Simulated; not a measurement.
Reactions of BClH4OSSi (`OB(S)[SiH2]Cl`).

Calculated with an electronic-structure code (gas phase, PBE0-D4/def2-TZVP geometries, no zero-point term in ΔE). CCSD(T)/CBS adds triple-zeta CCSD(T) − MP2 to the extrapolated MP2 energy (def2 sets, frozen cores). This one scheme is used for every species. For Br outer-core shells are correlated without core-valence functions, which leaves a few kJ/mol of doubt a bond. Scalar relativity is left out up to krypton. One conformer a species, not always the lowest.

Question: Order these by ΔE at CCSD(T)/CBS, lowest first. (Estimate.)
A. `OB(S)[SiH2]Cl` + `[SiH3]B[SiH2][SiH3]` → `OB(S)[SiH2][SiH3]` + `[SiH3][SiH2]BCl`
B. `OB(S)[SiH2]Cl` + `COC1OB1F` → `FB1OC1[SiH2]Cl` + `COB(O)S`
C. `OB(S)[SiH2]Cl` + `N=C=O` → `O=C=N[SiH2]Cl` + `OBS`
D. `OB(S)[SiH2]Cl` + `CBF` → `FB[SiH2]Cl` + `CB(O)S`
E. `OB(S)[SiH2]Cl` + `CCN` → `CCN[SiH2]Cl` + `OBS`
F. `OB(S)[SiH2]Cl` + `BBr` → `BB(O)S` + `Cl[SiH2]Br`

Answer: B (-183.4 kJ/mol), C (-115.5 kJ/mol), E (-90.8 kJ/mol), A (-23.5 kJ/mol), F (+0.1 kJ/mol), D (+17.4 kJ/mol).

Largest T1 diagnostic: 0.018, for `N=C=O`.

Wall times of runs on species here: PBE0-D4/def2-TZVP vibrational analysis (12 runs), 16 s to 3.2 min each. They ran on 2 to 4 threads of various AMD EPYC, Arm Neoverse and Intel Xeon processors (where recorded). Some shared hosts; development build.
